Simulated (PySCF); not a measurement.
Electric field gradients and quadrupole coupling constants

C4H3O4S (charge -1).
Structure used (PBE0-D3(BJ)/def2-SVP), in Å, numbered top down from 1:
```xyz
12
C4H3O4S angstrom
O      2.350   -1.566    0.050
S      2.145   -0.106    0.061
O      2.472    0.564    1.331
O      2.614    0.600   -1.144
C      0.348    0.001   -0.035
C     -0.597   -0.983   -0.112
C     -1.863   -0.318   -0.157
C     -1.581    1.016   -0.102
O     -0.250    1.213   -0.028
H     -0.372   -2.046   -0.131
H     -2.853   -0.767   -0.221
H     -2.200    1.910   -0.105
```

Field gradients from the PBE0/pcSseg-1 density (PySCF, non-relativistic), principal values in atomic units, ordered |Vxx| ≤ |Vyy| ≤ |Vzz|:

```csv
atom,Vxx,Vyy,Vzz
O1,-0.5356,-0.9215,1.4572
S2,-0.2855,-0.2898,0.5753
O3,-0.5493,-0.8973,1.4466
O4,-0.5463,-0.9015,1.4477
O9,-0.7254,-0.7474,1.4728
```

Problem. Find the asymmetry η = (Vxx − Vyy)/Vzz and the couplings χ = eQV/h (234.96 MHz × Q in barn × V in au), with Q(17O) = −0.0256 b, Q(33S) = −0.0678 b.

Solution. 
```tsv
atom	environment	nucleus	η	χzz (MHz)	χxx (MHz)	χyy (MHz)
O1	oxygen bonded to S	17O	0.26	-8.77	3.22	5.54
S2	sulfonyl sulfur	33S	0.01	-9.16	4.55	4.62
O3	oxygen bonded to S	17O	0.24	-8.70	3.30	5.40
O4	oxygen bonded to S	17O	0.25	-8.71	3.29	5.42
O9	furan-type oxygen	17O	0.01	-8.86	4.36	4.50
```

The gradient is axial or nearly so (η below 0.05) at S2 and O9. 

Problem. What is Vzz at O1 in SI units (1 au = 9.71736 × 10²¹ V/m²)?

Solution. 1.4572 au = 14.160 × 10²¹ V/m².

Problem. And the gradient at the other heavy atoms, for which no coupling is worked out here?

Solution. 
| atom | environment | Vzz (au) | η |
| --- | --- | --- | --- |
| C5 | substituted aromatic carbon | -0.341 | 0.68 |
| C6 | aromatic CH carbon | 0.161 | 0.58 |
| C7 | aromatic CH carbon | 0.167 | 0.38 |
| C8 | aromatic CH next to a ring oxygen | 0.302 | 0.82 |

Were the hydrogens deuterons (Q(2H) = 0.00286 b), χzz would run from 213 kHz (H12) to 216 kHz (H10 and H11).

Geometry: PBE0-D3(BJ)/def2-SVP; no solvent, vibrations or thermal averaging. The pcSseg-1 basis has no diffuse functions, a weakness for an anion. These gradients aren't converged with respect to the basis.

Time and hardware: the PBE0/pcSseg-1 NMR shielding run behind this (12 atoms in its input) needed 22 s on one thread (processor not recorded).
